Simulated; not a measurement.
`CB(C)C[SiH3]` + `O[CH2][GaH2]` → `CB(C)CO` + `[SiH3][CH2][GaH2]`  (redistribution)

Computed with an electronic-structure code on PBE0-D4/def2-TZVP structures; ΔE is electronic, products minus reactants. CCSD(T)/CBS adds triple-zeta CCSD(T) − MP2 to the extrapolated MP2 energy (def2 sets, frozen cores). Functionals use def2-TZVPP. For Ga outer-core shells are correlated without core-valence functions, which leaves a few kJ/mol of doubt a bond. Scalar relativity is left out up to krypton. Each species was taken in one conformer, which may not be the lowest.

| level | ΔE (kJ/mol) |
| --- | --- |
| B2PLYP | -16.4 |
| CCSD/CBS(def2) | -17.3 |

**Question.** What does CCSD(T)/CBS give? (Best estimate.)

**Answer.** The calculation gave: -17.4 kJ/mol. The listed levels differ from it by 1.0, 0.1 kJ/mol.

Largest T1 diagnostic among the species: 0.012.

CCSD(T)/CBS has its own doubt, a few kJ/mol and more with outer-core shells, so smaller differences from it don't rank the levels.

Wall-clock times of runs on species here (8 to 16 atoms): PBE0-D4/def2-TZVPP single point (4 runs), 1.9 to 4.8 s each; CCSD(T)/def2-TZVPP single point (4 runs), 33 s to 19 min each. They ran on 2 to 4 threads of various Arm Neoverse and Intel Xeon processors. The hosts were shared, and the program was a development build.
